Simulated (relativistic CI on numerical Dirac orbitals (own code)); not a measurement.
## At¹⁰⁺: sensitivity of the levels to the model

Base calculation: Dirac-Coulomb-Breit CI, separate exchange-only KLI orbitals for each configuration, model QED (radiative potential, 1s self-energy scaled to tabulated hydrogen-like ionisation energies), unscaled Slater integrals.

Configurations in the expansion (outside the closed core [Kr] 4d10 4f14): 5s2 5p6 5d7, 5s2 5p6 5d6 6s, 5s2 5p6 5d6 5f, 5s2 5p5 5d8, 5s2 5p6 5d5 6s2, 5s2 5p6 5d6 6p, 5s2 5p6 5d6 5g, 5s2 5p4 5d9, 5s2 5p6 5d5 6s 6p, 5s 5p6 5d8, 5s2 5p6 5d6 6d, 5s2 5p6 5d5 6p2, 5s2 5p6 5d6 7s, 5s2 5p6 5d6 7p, 5s2 5p5 5d6 6s2, 5p6 5d9. Levels of other configurations are missing.

Variants: (1) valence Slater integrals scaled by 0.9; (2) configuration mixing switched off. Shifts of the energy above 5s2 5p6 5d7 4F_9/2, in cm⁻¹, for the lowest level and the first level of each name with at least 55 % of one term (blank where a level changes its place among those of its configuration and J or its character, or is not in the variant):

| Level | Base | Δ(1) | Δ(2) |
| --- | --- | --- | --- |
| 5s2 5p6 5d7 4F_9/2 | 0 | 0 | 0 |
| 5s2 5p6 5d7 4F_7/2 | 30729 | +357 | -120 |
| 5s2 5p6 5d7 4P_5/2 | 44360 | -709 | +1339 |
| 5s2 5p6 5d7 4P_1/2 | 48251 | -1234 | +2779 |
| 5s2 5p6 5d7 2H_11/2 | 56579 | -2403 | -789 |
| 5s2 5p6 5d7 2G_7/2 | 59806 | -2133 | +1153 |
| 5s2 5p6 5d7 2F_5/2 | 69853 | -3652 | +2970 |
| 5s2 5p6 5d7 2P_1/2 | 84799 | -1371 | +2948 |
| 5s2 5p6 5d7 2H_9/2 | 88417 | -2047 | -311 |
| 5s2 5p6 5d7 2D_3/2 | 89961 | -4461 | +4726 |
| 5s2 5p6 5d7 2F_7/2 | 94437 | -2911 | +2026 |
| 5s2 5p6 5d6 6s 6D_9/2 | 338710 | +1417 | -1460 |
| 5s2 5p6 5d6 6s 6D_1/2 | 367328 | +433 | -1394 |
| 5s2 5p6 5d6 6s 4D_1/2 | 386976 | -1194 | -618 |
| 5s2 5p6 5d6 6s 4H_13/2 | 388240 | -750 | -1252 |
| 5s2 5p6 5d6 6s 4F_3/2 | 399437 | -1649 | -1106 |
| 5s2 5p6 5d6 6s 4D_3/2 | 408514 | -1407 | -909 |
| 5s2 5p6 5d6 6s 2F_5/2 | 427654 | -4594 | -680 |
| 5s2 5p6 5d6 6s 2I_13/2 | 433012 | -1831 | -1102 |
| 5s2 5p6 5d6 6s 2I_11/2 | 437351 | -2123 | -876 |

At this charge energies of transitions that change n are usually good to better than 1 %, and those within a shell (Δn = 0) to a few per cent. Terms inside the open d or f shell come out 10 to 20 % too wide with unscaled integrals. Levels and lines within the n = 5 or 6 shells can be off by up to 10 % or somewhat more, and those that change n by about 2 %, since core polarisation is missing.

Ionisation energy from the two ground configurations alone: base 191.35 eV; valence Slater integrals scaled by 0.9 191.42 eV. The NIST ASD value (theoretical) is 192.1 eV.

LS names give the leading component of a level, which can be under half, so a name can repeat, a term be missing and a line seem to break the LS rules.

Run times: 3 timed runs behind this needed 3.6 to 3.7 s of wall time each, on one thread (processor not recorded).
